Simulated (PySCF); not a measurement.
Choosing a molecule for a target property.

Each SMILES stands for a single optimised conformer of the isolated species (atoms past krypton carry core potentials, spin–orbit coupling is left out). Electronic properties by PySCF.

The conformers computed, where there is a choice (atom-mapped SMILES and torsion angles):
- `[CH:1]#[C:2][C+:3]([CH3:4])[CH2:5][O:6][CH3:7]`: C2–C3–C5–O6 180°, C3–C5–O6–C7 179°
- `[O:1]=[CH:2][c:3]1[cH:4][cH:5][cH:6][n:7][cH:8]1`: O1–C2–C3–C4 -1°
- `[H]/[N:1]=[CH:2]/[C:3]1=[CH:4][O:5][GaH2-:6][O+:7]=[CH:8]1`: N1–C2–C3–C4 180°
- `[CH2:1]=[CH:2][C:3]1=[C:4]([B:5]([F:6])[F:7])[CH2:8][CH2:9]1`: C1–C2–C3–C4 -179°, C3–C4–B5–F6 -2°

Task: Wanted: electronic spatial extent ⟨r²⟩ about the centre of nuclear charge between 800 bohr² and 1200 bohr² (CAM-B3LYP/def2-SVPD) and lowest triplet excitation (Tamm–Dancoff) below 3.26 eV (TDA CAM-B3LYP/def2-SVPD), at PBE0-D3(BJ)/def2-SVP geometries. Which candidate meets both?
A. `C1=CC2=C(C=C[Se]2)S1`
B. `[CH3][Ti]([CH3])([CH3])[CH3]`
C. `C#C[C+](C)COC`
D. `O=Cc1cccnc1`
E. `C1(=C[O][GaH2-][O+]=C1)/C=N/[H]`

Result: C. Computed values:
| species | electronic spatial extent ⟨r²⟩ about the centre of nuclear charge | lowest triplet excitation (Tamm–Dancoff) |
| --- | --- | --- |
| [CH3][Ti]([CH3])([CH3])[CH3] | 771 bohr² | 3.58 eV |
| O=Cc1cccnc1 | 906 bohr² | 3.32 eV |
| C#C[C+](C)COC | 982 bohr² | 2.51 eV |
| C1=CC2=C(C=C[Se]2)S1 | 1448 bohr² | 3.20 eV |
| C1(=C[O][GaH2-][O+]=C1)/C=N/[H] | 1532 bohr² | 2.90 eV |

Task: Wanted: static isotropic polarisability between 91 au and 115 au (CAM-B3LYP/def2-SVPD) and HOMO–LUMO gap above 8 eV (CAM-B3LYP/def2-SVPD), at PBE0-D3(BJ)/def2-SVP geometries. Which candidate meets both?
A. `[CH3][Ti]([CH3])([CH3])[CH3]`
B. `c1cc2[se]ccc2s1`
C. `C#CC1=CC(=S)C=CO1`
D. `C=CC1=C(B(F)F)CC1`
E. `[H]/N=C/C1=C[O][GaH2-][O+]=C1`
F. `C[CH2][Sn]([F])([F])[F]`

Result: A. Computed values:
```csv
species,static isotropic polarisability,HOMO–LUMO gap
C[CH2][Sn]([F])([F])[F],59.9 au,9.86 eV
C=CC1=C(B(F)F)CC1,89.5 au,7.34 eV
[H]/N=C/C1=C[O][GaH2-][O+]=C1,92.2 au,7.21 eV
[CH3][Ti]([CH3])([CH3])[CH3],95.9 au,8.82 eV
c1cc2[se]ccc2s1,110.0 au,7.48 eV
C#CC1=CC(=S)C=CO1,120.1 au,5.91 eV
```

Task: Wanted: lowest singlet excitation below 4 eV (TDDFT CAM-B3LYP/def2-SVPD) and vertical ionisation energy below 13 eV (ΔSCF CAM-B3LYP/def2-SVPD), at PBE0-D3(BJ)/def2-SVP geometries. Which candidate meets both?
A. `O=CC1=CC=CN=C1`
B. `[H]/N=C/C1=C[O][GaH2-][O+]=C1`
C. `c1cc2[se]ccc2s1`
D. `[C+](COC)(C#C)C`
E. `C[CH2][Sn]([F])([F])[F]`

Result: A. Computed values:
```
                      species  lowest singlet excitation  vertical ionisation energy
              [C+](COC)(C#C)C                    3.11 eV                    14.62 eV
               O=CC1=CC=CN=C1                    3.82 eV                    10.02 eV
[H]/N=C/C1=C[O][GaH2-][O+]=C1                    4.28 eV                     9.10 eV
              c1cc2[se]ccc2s1                    4.83 eV                     8.14 eV
      C[CH2][Sn]([F])([F])[F]                    6.95 eV                    11.91 eV
```

Time and hardware: 8 timed runs behind this (TDDFT CAM-B3LYP/def2-SVPD; inputs of 11 to 17 atoms) took 85 s to 7.2 min of wall time each (median 2.8 min), on one thread of Arm Neoverse N1 or Arm Neoverse V1 (where recorded). Some hosts were shared with other jobs.
